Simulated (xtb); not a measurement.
xtb input (GFN2-xTB):

```bash
xtb mol.xyz --gfn 2 --ohess tight --chrg 1 --uhf 1
```
mol.xyz:
```
2

Br     0.66427635    -0.03521441     0.00872373
H     -0.71477098     0.03052271    -0.02634797
```

End of the output:

```
           -------------------------------------------------
          | TOTAL ENERGY               -3.972939455056 Eh   |
          | TOTAL ENTHALPY             -3.965178229960 Eh   |
          | TOTAL FREE ENERGY          -3.987752559257 Eh   |
Note: The following floating-point exceptions are signalling: IEEE_DENORMAL
normal termination of xtb
          | GRADIENT NORM               0.000132540807 Eh/α |
          | HOMO-LUMO GAP               8.167970544082 eV   |
           -------------------------------------------------

------------------------------------------------------------------------
------------------------------------------------------------------------
 total:
 SCF:
 ANC optimizer:
 analytical hessian:
```
